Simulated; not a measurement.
The numbers below are computed, except where a source is named.
Cm I, configuration [Rn] 5f7 6d1 7s2 (the NIST ground configuration). Level of theory: Dirac Kohn-Sham, Slater X-alpha with alpha = 0.801, spin-unpolarised, spherical densities, finite nucleus; open shells fill j = l - 1/2 first; Fermi nuclear charge, rms radius 5.8153 fm (a radial shooting solver on a logarithmic mesh with Libxc functionals).

Unscreened Slater integrals over Kohn-Sham orbitals (hartree). Large and small components are both included. Empty in this configuration: 6d5/2.

| integral | value |
|---|---|
| F0(6d3/2,6d3/2) | 0.30926 |
| F2(6d3/2,6d3/2) | 0.15535 |
| F0(6d3/2,7s1/2) | 0.26314 |
| G2(6d3/2,7s1/2) | 0.10198 |
| F0(6d3/2,5f7/2) | 0.39649 |
| F2(6d3/2,5f7/2) | 0.12137 |
| G3(6d3/2,5f7/2) | 0.052830 |
| G5(6d3/2,5f7/2) | 0.039166 |
| F0(6d3/2,5f5/2) | 0.39816 |
| F2(6d3/2,5f5/2) | 0.11840 |
| G1(6d3/2,5f5/2) | 0.067528 |
| G3(6d3/2,5f5/2) | 0.049322 |
| F0(6d3/2,6d5/2) | 0.29599 |
| F2(6d3/2,6d5/2) | 0.14742 |
| G2(6d3/2,6d5/2) | 0.14695 |
| G4(6d3/2,6d5/2) | 0.094934 |
| F0(7s1/2,7s1/2) | 0.23888 |
| F0(7s1/2,5f7/2) | 0.30408 |
| G3(7s1/2,5f7/2) | 0.017048 |
| F0(7s1/2,5f5/2) | 0.30485 |
| G3(7s1/2,5f5/2) | 0.015854 |
| F0(7s1/2,6d5/2) | 0.25548 |
| G2(7s1/2,6d5/2) | 0.10728 |
| F0(5f7/2,5f7/2) | 0.74458 |
| F2(5f7/2,5f7/2) | 0.36536 |
| F4(5f7/2,5f7/2) | 0.23712 |
| F6(5f7/2,5f7/2) | 0.17358 |
| F0(5f7/2,5f5/2) | 0.75576 |
| F2(5f7/2,5f5/2) | 0.37136 |
| F4(5f7/2,5f5/2) | 0.24121 |
| G2(5f7/2,5f5/2) | 0.37084 |
| G4(5f7/2,5f5/2) | 0.24094 |
| G6(5f7/2,5f5/2) | 0.17647 |
| F0(5f7/2,6d5/2) | 0.36960 |
| F2(5f7/2,6d5/2) | 0.10512 |
| F4(5f7/2,6d5/2) | 0.053333 |
| G1(5f7/2,6d5/2) | 0.059249 |
| G3(5f7/2,6d5/2) | 0.043035 |
| G5(5f7/2,6d5/2) | 0.032016 |
| F0(5f5/2,5f5/2) | 0.76738 |
| F2(5f5/2,5f5/2) | 0.37790 |
| F4(5f5/2,5f5/2) | 0.24574 |
| F0(5f5/2,6d5/2) | 0.37097 |
| F2(5f5/2,6d5/2) | 0.10230 |
| F4(5f5/2,6d5/2) | 0.051114 |
| G1(5f5/2,6d5/2) | 0.053912 |
| G3(5f5/2,6d5/2) | 0.039948 |
| G5(5f5/2,6d5/2) | 0.029925 |
| F0(6d5/2,6d5/2) | 0.28421 |
| F2(6d5/2,6d5/2) | 0.14134 |
| F4(6d5/2,6d5/2) | 0.091050 |

Cost: the calculation behind this took 0.28 s of wall time on one thread (processor not recorded).
